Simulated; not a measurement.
All-electron atom: Mc0.75+ in [Rn] 5f14 6d10 7s2 7p(up 1.25, down 1) (fractional occupations, a model configuration).

Calculated with a radial shooting solver on a logarithmic mesh with Libxc functionals: scalar-relativistic Kohn-Sham, LDA (Slater exchange, Perdew-Wang correlation), spin-polarised, spherical densities, point nucleus.

Energy parts (eV):
part                       energy
total                 -1377777.05
kinetic                1922675.62
electron-nucleus      -3764263.77
Hartree                 482788.56
exchange-correlation    -18977.46

Orbitals (lengths in bohr, moments of r in powers of bohr; r(max) is where P^2 peaks; r(90%) holds 90 % of the orbital's charge):
| orbital | occ. | eigenvalue (eV) | r(max) | r(90%) | <1/r> | <r> |
|---|---|---|---|---|---|---|
| 1s up | 1 | -209043.6 | 0.004776 | 0.0177 | 209.2 | 0.009183 |
| 1s down | 1 | -209043.6 | 0.004776 | 0.0177 | 209.2 | 0.009183 |
| 2s up | 1 | -43194.99 | 0.03212 | 0.0616 | 49.05 | 0.03873 |
| 2s down | 1 | -43194.99 | 0.03212 | 0.0616 | 49.05 | 0.03873 |
| 2p up | 3 | -31406.61 | 0.03071 | 0.0662 | 32.55 | 0.04014 |
| 2p down | 3 | -31406.61 | 0.03071 | 0.0662 | 32.55 | 0.04014 |
| 3s up | 1 | -11650.75 | 0.09387 | 0.151 | 17.15 | 0.1018 |
| 3s down | 1 | -11650.75 | 0.09387 | 0.151 | 17.15 | 0.1018 |
| 3p up | 3 | -8527.844 | 0.1043 | 0.170 | 12.76 | 0.1132 |
| 3p down | 3 | -8527.843 | 0.1043 | 0.170 | 12.76 | 0.1132 |
| 3d up | 5 | -6814.229 | 0.08666 | 0.162 | 11.41 | 0.1048 |
| 3d down | 5 | -6814.228 | 0.08666 | 0.162 | 11.41 | 0.1048 |
| 4s up | 1 | -3381.878 | 0.2087 | 0.311 | 7.431 | 0.2173 |
| 4s down | 1 | -3381.877 | 0.2087 | 0.311 | 7.431 | 0.2173 |
| 4p up | 3 | -2376.553 | 0.2378 | 0.357 | 5.817 | 0.2481 |
| 4p down | 3 | -2376.551 | 0.2378 | 0.357 | 5.817 | 0.2481 |
| 4d up | 5 | -1725.913 | 0.2409 | 0.377 | 5.185 | 0.2564 |
| 4d down | 5 | -1725.911 | 0.2409 | 0.377 | 5.185 | 0.2564 |
| 4f up | 7 | -1135.244 | 0.2022 | 0.368 | 4.816 | 0.2426 |
| 4f down | 7 | -1135.243 | 0.2022 | 0.368 | 4.816 | 0.2426 |
| 5s up | 1 | -911.3844 | 0.4144 | 0.599 | 3.522 | 0.4264 |
| 5s down | 1 | -911.3815 | 0.4144 | 0.599 | 3.522 | 0.4264 |
| 5p up | 3 | -574.4873 | 0.4819 | 0.708 | 2.799 | 0.5005 |
| 5p down | 3 | -574.4843 | 0.4819 | 0.708 | 2.799 | 0.5005 |
| 5d up | 5 | -334.7838 | 0.5292 | 0.808 | 2.394 | 0.5626 |
| 5d down | 5 | -334.7801 | 0.5292 | 0.808 | 2.394 | 0.5626 |
| 5f up | 7 | -117.3870 | 0.5773 | 0.981 | 1.972 | 0.6562 |
| 5f down | 7 | -117.3821 | 0.5773 | 0.981 | 1.972 | 0.6562 |
| 6s up | 1 | -185.4402 | 0.8114 | 1.20 | 1.624 | 0.8553 |
| 6s down | 1 | -185.4328 | 0.8114 | 1.20 | 1.624 | 0.8553 |
| 6p up | 3 | -91.5929 | 0.9938 | 1.53 | 1.231 | 1.077 |
| 6p down | 3 | -91.5841 | 0.9938 | 1.53 | 1.231 | 1.077 |
| 6d up | 5 | -27.3903 | 1.253 | 2.17 | 0.8825 | 1.468 |
| 6d down | 5 | -27.3579 | 1.253 | 2.17 | 0.8832 | 1.467 |
| 7s up | 1 | -24.6019 | 1.789 | 2.90 | 0.6373 | 2.020 |
| 7s down | 1 | -24.5161 | 1.787 | 2.90 | 0.6382 | 2.017 |
| 7p up | 1.25 | -9.2702 | 2.576 | 4.49 | 0.4092 | 3.049 |
| 7p down | 1 | -9.1419 | 2.574 | 4.50 | 0.4089 | 3.053 |

The highest occupied level is 7p down at -9.142 eV. Spin moment in Bohr magnetons: 0.25. Summed over all electrons, <r^2> = 82.01 bohr^2, which gives a Langevin (diamagnetic) susceptibility term of -65 x 10^-6 cm^3/mol. The density falls to 0.001 e/bohr^3 at r = 4.57 bohr.

The calculation behind this needed 0.54 s of wall time on one thread (processor not recorded).
